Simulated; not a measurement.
Results of a calculation; reference values are marked as such.
Ge II, 31 electrons, occupied as [Ar] 3d10 4s2 5s1 (not the ground configuration).

Level of theory: Dirac Kohn-Sham, BP86, spin-unpolarised, spherical densities, finite nucleus; Fermi nuclear charge, rms radius 4.0742 fm (a radial shooting solver on a logarithmic mesh with Libxc functionals).

Energy parts (eV):
| part | energy |
|---|---|
| total | -57115.811 |
| kinetic | 58326.273 |
| electron-nucleus | -137406.098 |
| Hartree | 24135.593 |
| exchange-correlation | -2171.579 |

Orbitals (lengths in bohr, moments of r in powers of bohr; r(max) is where P^2 peaks):
orbital  occ.  eigenvalue (eV)     <r^2>   r(max)  small-component weight
1s1/2       2        -10975.13  0.002972  0.03072                1.34e-02
2s1/2       2        -1385.690   0.05196   0.1761                2.60e-03
2p1/2       2        -1234.120   0.04033   0.1391                2.58e-03
2p3/2       4        -1202.227   0.04182   0.1421                2.53e-03
3s1/2       2        -182.4540    0.4495   0.5424                5.95e-04
3p1/2       2        -132.5057    0.4820   0.5374                5.45e-04
3p3/2       4        -128.2246    0.4982   0.5459                5.31e-04
3d3/2       4         -43.6651    0.6799   0.5016                4.01e-04
3d5/2       6         -43.0775    0.6897   0.5044                3.97e-04
4s1/2       2         -23.7196     4.388    1.676                7.75e-05
5s1/2       1          -6.4949     29.34    4.739                1.54e-05

The highest occupied level is 5s1/2 at -6.495 eV. Summed over all electrons, <r^2> = 49.19 bohr^2, which gives a Langevin (diamagnetic) susceptibility term of -39 x 10^-6 cm^3/mol.

Cost: the run behind this needed 0.12 s of wall time on one thread (processor not recorded).
